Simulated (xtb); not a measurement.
Someone meant to run GFN2-xTB in xtb 6.7.1 on CH₃AlF₂, charge +1, doublet, at a GFN2-xTB geometry (such geometries of metal compounds can be far from the true shape) (a state made from the parent by changing its charge; the spin is typed, not shown lowest).

Input for xtb:
```
$ xtb mol.xyz --gfn 2 --chrg 1 --uhf 1 --json

# file mol.xyz
8

Al    0.16582743    0.13326291    0.00530415
C    -1.49424149   -1.15936547   -0.06057599
H    -1.15408154   -1.98388762   -0.70042866
H    -2.28282133   -0.52474443   -0.48523813
H    -1.63358931   -1.45251016    0.98807008
F    -0.15547099    1.61363510   -0.57832043
F     1.47549151   -0.59308873    0.63299806
```

It wrote (shortened):

```
########################################################################
[ERROR] Program stopped due to fatal error
-2- reading geometry input 'mol.xyz' failed
-1- Error: Atom number missmatch in xyz file
 --> mol.xyz:1:1
  |
1 | 8
  | ^ found 7 atoms in input
  |
########################################################################
```

**Question.** Find the mistake and give the fix.

**Answer.** The first line of the XYZ file counts one atom too many. The program stops before any SCF cycle: `-1- Error: Atom number missmatch in xyz file`. Mend: give the true count.
```diff
 # file mol.xyz
-8
+7
```
The mended run converges to -13.80032 Eh.
